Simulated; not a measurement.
Computed order of ionisation of roentgenium. At each step one electron was removed from each of the four highest sub-shells of the ion before, moves of one valence electron (up to charge 6) and the configuration listed by NIST were tried, and the lowest configuration was kept. Level of theory: Dirac Kohn-Sham, relativistic LDA (MacDonald-Vosko exchange, VWN5 correlation), spin-unpolarised, spherical densities, finite nucleus; Fermi nuclear charge, rms radius of each element as measured or else 0.836 A^(1/3) + 0.57 fm (a radial shooting solver on a logarithmic mesh with Libxc functionals). Sub-shells are occupied by j as written (lower j first in brackets).

species             lowest configuration found  margin to the next tried (eV)  IE (eV)
Rg28+    [Xe] 4f14 5d10 5f(5/2: 4, 7/2: 0) 6s1                          0.687   754.58
Rg29+        [Xe] 4f14 5d10 5f(5/2: 4, 7/2: 0)                          4.144   790.38
Rg30+        [Xe] 4f14 5d10 5f(5/2: 3, 7/2: 0)                         193.08   828.02
Rg31+        [Xe] 4f14 5d10 5f(5/2: 2, 7/2: 0)                         193.89   866.19
Rg32+        [Xe] 4f14 5d10 5f(5/2: 1, 7/2: 0)                         194.65   904.87
Rg33+                           [Xe] 4f14 5d10                         195.37   1140.1
Rg34+             [Xe] 4f14 5d(3/2: 4, 5/2: 5)                         36.206   1181.2
Rg35+             [Xe] 4f14 5d(3/2: 4, 5/2: 4)                         36.784   1222.6
Rg36+             [Xe] 4f14 5d(3/2: 4, 5/2: 3)                         37.366   1264.3
Rg37+             [Xe] 4f14 5d(3/2: 4, 5/2: 2)                         37.954   1306.4
Rg38+             [Xe] 4f14 5d(3/2: 4, 5/2: 1)                         38.548   1348.9
Rg39+             [Xe] 4f14 5d(3/2: 4, 5/2: 0)                         39.149   1431.4

Spin polarisation and multiplet splitting are left out, so open shells lie too high by an amount that depends on their filling.

Run times: 13 timed runs behind this took 0.12 to 0.15 s of wall time each (median 0.13 s), on one thread (processor not recorded).
